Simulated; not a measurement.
A set of 12 reactions (substitution), with CCSD(T)/CBS values in kJ/mol:

```csv
reaction,ΔE
`CCCC` + `OC1=NC1` → `COC1=NC1` + `CCC`,39.3
`C=C(F)O[SiH2]C` + `[F][SnH]([SH])[Cl]` → `C[S][SnH]([F])[Cl]` + `C=C(F)O[SiH3]`,59.7
`CC[C@@H](C)[C@H](C)CC` + H–F → `CCC(C)F` + `CCCC`,25.6
`C#CC(C)C` + CH₃NH₂ → `C#CNC` + `CCC`,34.3
`CCC[SiH2]S` + `O[SiH3]` → `[SiH3]OC[SiH2]S` + `CC`,64.3
`F/C=C/[S][AlH2]` + NH₃ → `N/C=C\F` + `[AlH2][SH]`,-4.4
`COCC#N` + H₂S → `COCS` + `C#N`,21.1
`[NH2][GeH2][CH2][SiH3]` + `FCS` → `FCSC[SiH3]` + `[NH2][GeH3]`,47.7
`FC1CO[SiH2]1` + H₂S → `SC1CO[SiH2]1` + H–F,-57.5
`CCB(O)OC` + `O[SiH](F)[TeH]` → `C[Te][SiH](O)F` + `COB(C)O`,-14.4
`CCCCC(N)=O` + `[SiH3][TeH]` → `CC[Te][SiH3]` + `CCC(N)=O`,-6.6
`CC(C)[O][Ti]([OH])([OH])[O]C(C)C` + `C=CCN[SiH3]` → `C=CCN([SiH3])C(C)C` + `CC(C)[O][Ti]([OH])([OH])[OH]`,11.2
```

Gas-phase electronic energies from the program, PBE0-D4/def2-TZVP geometries. CBS: MP2 limit from def2 TZ/QZ plus the TZ coupled-cluster correction, frozen cores. Small cases extrapolate CCSD(T) itself. Double bonds are as drawn, so ΔE can hold a change between cis and trans. Functionals use def2-TZVPP. B3LYP here is the variant with VWN-RPA as its local correlation; programs differ in this. Elements past krypton have def2 core potentials. For Ge, Sn, Te, Ti outer-core shells are correlated without core-valence functions, which leaves a few kJ/mol of doubt a bond. Scalar relativity is left out up to krypton. Each species was taken in one conformer, which may not be the lowest.

(1) Give the mean, mean absolute and largest difference (level minus CCSD(T)/CBS, kJ/mol) for: r2SCAN-D4, ωB97X-V, ωB97M-V, B2PLYP, PBE, PBE0, B3LYP, HF/def2-TZVPP, MP2/def2-TZVPP, SCS-MP2/def2-TZVPP, CCSD/def2-TZVPP, CCSD(T)/def2-TZVPP, MP2/def2-QZVPP, CCSD/CBS(def2). (Estimate.)

The largest T1 diagnostic in the set is 0.021, for `CC(C)[O][Ti]([OH])([OH])[OH]` (customary mark 0.02).

CCSD(T)/CBS is a level of theory with its own doubt, and the functionals carry their triple-zeta basis error, so these figures describe this set and don't rank the functionals.

## Answers

(1) The calculation gave: 
| level | mean | mean absolute | largest |
| --- | --- | --- | --- |
| r2SCAN-D4 | -1.6 | 6.7 | -22.3 |
| ωB97X-V | -1.2 | 7.7 | -19.4 |
| ωB97M-V | -0.1 | 5.9 | -14.3 |
| B2PLYP | -2.8 | 7.9 | -27.5 |
| PBE | -4.0 | 8.8 | -34.0 |
| PBE0 | -1.9 | 7.9 | -28.1 |
| B3LYP | -5.0 | 13.8 | -47.9 |
| HF/def2-TZVPP | -3.0 | 17.4 | -57.5 |
| MP2/def2-TZVPP | 1.4 | 4.3 | 11.9 |
| SCS-MP2/def2-TZVPP | -0.2 | 1.8 | -4.2 |
| CCSD/def2-TZVPP | 1.2 | 5.1 | 10.1 |
| CCSD(T)/def2-TZVPP | 1.2 | 2.8 | 6.2 |
| MP2/def2-QZVPP | 0.6 | 5.1 | 13.3 |
| CCSD/CBS(def2) | 0.0 | 2.5 | -6.6 |

Wall-clock times of runs on species here (2 to 27 atoms): PBE0-D4/def2-TZVPP single point (44 runs), 0.15 to 14 s each on 2 to 10 threads, plus one NVIDIA H100 GPU for 8 of the runs; B97M-V/def2-TZVPP single point (34 runs), 0.45 to 18 s each on 2 to 10 threads, plus one NVIDIA H100 GPU for 5 of the runs; CCSD(T)/def2-QZVPP single point (8 runs), 0.75 s to 4.8 min each on 2 threads, plus one NVIDIA H100 GPU for 2 of the runs; PBE0-D4/def2-TZVP vibrational analysis (29 runs), 1.2 s to 5.5 min each on 2 to 4 threads. They ran on various AMD EPYC, Arm Neoverse and Intel Xeon processors (where recorded). Some hosts and some GPUs were shared, and the program was a development build.
